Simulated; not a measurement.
Values are calculated unless marked as measured or tabulated.
Species: Cm2+. Configuration: [Rn] 5f8 (the NIST ground configuration). Level of theory: Dirac Kohn-Sham, PBEsol, spin-unpolarised, spherical densities, point nucleus; open shells are shared between the two j in proportion to 2j + 1 (a radial shooting solver on a logarithmic mesh with Libxc functionals).

Unscreened Slater integrals over Kohn-Sham orbitals (hartree). Large and small components are both included. Empty in this configuration: 7s1/2.

\begin{tabular}{lr}
integral & value \\ \hline
F0(5f7/2,5f7/2) & 0.70911 \\
F2(5f7/2,5f7/2) & 0.34399 \\
F4(5f7/2,5f7/2) & 0.22191 \\
F6(5f7/2,5f7/2) & 0.16197 \\
F0(5f7/2,5f5/2) & 0.72083 \\
F2(5f7/2,5f5/2) & 0.35027 \\
F4(5f7/2,5f5/2) & 0.22618 \\
G2(5f7/2,5f5/2) & 0.34980 \\
G4(5f7/2,5f5/2) & 0.22594 \\
G6(5f7/2,5f5/2) & 0.16501 \\
F0(5f7/2,6p3/2) & 0.56915 \\
F2(5f7/2,6p3/2) & 0.25025 \\
G2(5f7/2,6p3/2) & 0.16996 \\
G4(5f7/2,6p3/2) & 0.12371 \\
F0(5f7/2,6p1/2) & 0.63281 \\
G4(5f7/2,6p1/2) & 0.16346 \\
F0(5f7/2,7s1/2) & 0.33181 \\
G3(5f7/2,7s1/2) & 0.024659 \\
F0(5f5/2,5f5/2) & 0.73306 \\
F2(5f5/2,5f5/2) & 0.35715 \\
F4(5f5/2,5f5/2) & 0.23094 \\
F0(5f5/2,6p3/2) & 0.57470 \\
F2(5f5/2,6p3/2) & 0.24863 \\
G2(5f5/2,6p3/2) & 0.16348 \\
G4(5f5/2,6p3/2) & 0.11982 \\
F0(5f5/2,6p1/2) & 0.64048 \\
G2(5f5/2,6p1/2) & 0.22427 \\
F0(5f5/2,7s1/2) & 0.33301 \\
G3(5f5/2,7s1/2) & 0.022924 \\
F0(6p3/2,6p3/2) & 0.50769 \\
F2(6p3/2,6p3/2) & 0.27720 \\
F0(6p3/2,6p1/2) & 0.54370 \\
G2(6p3/2,6p1/2) & 0.27568 \\
F0(6p3/2,7s1/2) & 0.31971 \\
G1(6p3/2,7s1/2) & 0.043349 \\
F0(6p1/2,6p1/2) & 0.59251 \\
F0(6p1/2,7s1/2) & 0.32634 \\
G1(6p1/2,7s1/2) & 0.024215 \\
F0(7s1/2,7s1/2) & 0.26563 \\
\end{tabular}

Time and hardware: the calculation behind this took 0.22 s (wall time) on one thread (processor not recorded).
